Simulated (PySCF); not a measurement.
C₇H₅ (doublet state).
Atom-mapped SMILES: `[CH:1]1[c:2]2[cH:3][cH:4][cH:5][cH:6][c:7]21` (hydrogens: H8 on C1; H9 on C3; H10 on C4; H11 on C5; H12 on C6)

Structure optimised with GFN2-xTB, isolated species. This method treats the open shell by occupation alone, without spin polarisation.

(1) List the bond lengths and angles at this level.

Answers

(1) 
```tsv
bond	length (Å)	order
C1–C2, C1–C7	1.399	single
C2–C3, C6–C7	1.359	aromatic
C3–C4, C5–C6	1.424	aromatic
C4–C5	1.378	aromatic
C2–C7	1.439	aromatic
C1–H8	1.059	single
C3–H9, C6–H12	1.078	single
C4–H10, C5–H11	1.080	single
```

Bonds in one row agree within 0.01 Å and their mean is given. Orders are formal, as drawn. A selection of angles:
```tsv
angle	degrees
C2–C1–C7	61.9
C2–C1–H8	149.1
C1–C2–C3	177.3
C1–C2–C7	59.0
C3–C2–C7	123.6
C2–C3–C4	113.0
C2–C3–H9	125.4
C4–C3–H9	121.6
C3–C4–C5	123.4
C3–C4–H10	117.9
C5–C4–H10	118.7
```

C3 (carbon bonded to 2 C and H) is planar (angles 125.4°, 121.6° and 113.0°, sum 360.0°, 0.00 Å off the plane of its three neighbours). C2 (carbon bonded to 3 C) has angles 177.3°, 123.6° and 59.0°. The 6-membered ring C2–C3–C4–C5–C6–C7 has internal angles of 112.9° to 123.7°; it is planar, 0.00 Å rms from its mean plane, widest ring torsion 0°. C1 (carbon bonded to 2 C and H) is planar (angles 149.1°, 149.0° and 61.9°, sum 360.0°, 0.00 Å off the plane of its three neighbours). The 7 heavy atoms lie in one plane (0.000 Å rms). C4 (carbon bonded to 2 C and H) is planar (angles 123.4°, 118.7° and 117.9°, sum 360.0°, 0.00 Å off the plane of its three neighbours). The 3-membered ring C1–C2–C7 has internal angles of 59.0° to 61.9°.

Point group: C2v (tolerance 0.08 Å). Whether it is a minimum is left open (no frequencies).

All values are computed, not measured.

Time and hardware: the calculation behind this (12 atoms in its input) took 54 s on one thread (processor not recorded).
